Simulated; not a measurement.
All-electron atom: Ac LVI in [Ar] 3d10 4s2 4p4. All-electron calculation, non-relativistic Kohn-Sham, PBE, spin-polarised, spherical densities, point nucleus; open shells are filled with parallel spins first (spin-orbit coupling, left out, can overturn this in heavy ions); relativity is left out, which matters for an element this heavy. Program: a radial shooting solver on a logarithmic mesh with Libxc functionals.

Normalised radial functions P(r) = r R(r), r in bohr:

r	3p down	4s down
0.0007179	0.0036	0.1090
0.0008095	0.0046	0.1218
0.0009127	0.0058	0.1361
0.001029	0.0073	0.1518
0.00116	0.0093	0.1691
0.001298	0.0115	0.1868
0.001463	0.0145	0.2074
0.00165	0.0183	0.2298
0.00186	0.0231	0.2541
0.002097	0.0291	0.2802
0.002365	0.0365	0.3080
0.002666	0.0458	0.3374
0.003006	0.0573	0.3682
0.003389	0.0716	0.3999
0.003821	0.0893	0.4321
0.004309	0.1110	0.4639
0.004858	0.1377	0.4946
0.005434	0.1678	0.5210
0.006127	0.2068	0.5455
0.006908	0.2537	0.5645
0.007788	0.3098	0.5757
0.008781	0.3764	0.5768
0.009901	0.4546	0.5650
0.01116	0.5452	0.5374
0.01259	0.6488	0.4911
0.01419	0.7653	0.4235
0.016	0.8935	0.3324
0.01804	1.0310	0.2167
0.02034	1.1733	0.0768
0.02293	1.3141	-0.0845
0.02565	1.4361	-0.2495
0.02892	1.5455	-0.4332
0.03261	1.6187	-0.6117
0.03677	1.6386	-0.7683
0.04146	1.5873	-0.8830
0.04674	1.4474	-0.9344
0.0527	1.2050	-0.9021
0.05942	0.8530	-0.7703
0.067	0.3947	-0.5334
0.07554	-0.1527	-0.1999
0.08517	-0.7563	0.2024
0.09603	-1.3685	0.6258
0.1083	-1.9306	1.0048
0.1211	-2.3555	1.2522
0.1365	-2.6526	1.3360
0.154	-2.7512	1.1835
0.1736	-2.6444	0.7835
0.1957	-2.3576	0.1769
0.2207	-1.9454	-0.5427
0.2488	-1.4792	-1.2446
0.2805	-1.0300	-1.7927
0.3163	-0.6515	-2.0835
0.3566	-0.3706	-2.0784
0.4021	-0.1873	-1.8165
0.4533	-0.0830	-1.3989
0.5071	-0.0340	-0.9766
0.5717	-0.0112	-0.5833
0.6446	-0.0031	-0.3010
0.7268	-0.0007	-0.1324
0.8195	-0.0001	-0.0488
0.9239	0.0000	-0.0148
1.042	0.0000	-0.0036

3p down: eigenvalue -6623.3 eV, 1 radial node at r = 0.0732 bohr, <r> = 0.165 bohr, 90 % of the charge inside 0.244 bohr. 4s down: eigenvalue -3419.6 eV, 3 radial nodes at r = 0.0216, 0.0803, 0.202 bohr, <r> = 0.336 bohr, 90 % of the charge inside 0.472 bohr.

The calculation behind this took 0.16 s (wall time) on one thread (processor not recorded).
